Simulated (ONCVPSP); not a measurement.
## nickel (Ni): ONCV pseudisation with PBE, scalar-relativistic reference atom.

- Element: nickel (Ni)
- Generator: ONCVPSP 4.0.1
- Type: optimised norm-conserving Vanderbilt (ONCV)
- Functional: PBE
- Relativity: scalar-relativistic
- Frozen core: [Ne]
- Valence charge: 18
- Reference configuration: 3s2 3p6 3d8 4s1 4p1
- Partial waves: 3s+4s: rc 1.45 bohr, ncon 4, nbas 8, qcut 9.9 1/bohr, 2 projectors; 3p+4p: rc 1.10 bohr, ncon 4, nbas 7, qcut 14 1/bohr, 2 projectors; 3d: rc 1.35 bohr, ncon 4, nbas 9, qcut 13.6 1/bohr, 1 projector
- Local potential: polynomial inside 0.90 bohr (lpopt 5, dvloc0 0 Ha)
- Core correction: none

(1) Estimate the cutoffs (Ha) at which the residual kinetic energy of the hardest occupied pseudo-wave falls to 1 and 0.1 mHa per electron.

(2) Does the potential have ghost states?

(3) Which valence shell sets the plane-wave cutoff?

Answers

(1) 64 Ha and 72 Ha.

(2) No bound ghost flagged; no localised positive-energy state flagged.

(3) 3d: 64 Ha for 1 mHa per electron, against 43 Ha for 3p.

Its largest configuration-test error is +1.1 meV (3s2 3p6 3d8 4s0 4p0). 1 of 4 tests not solved or not reliable.

Timing: the ONCVPSP run behind this took 3.2 s of wall time on one thread (processor not recorded).
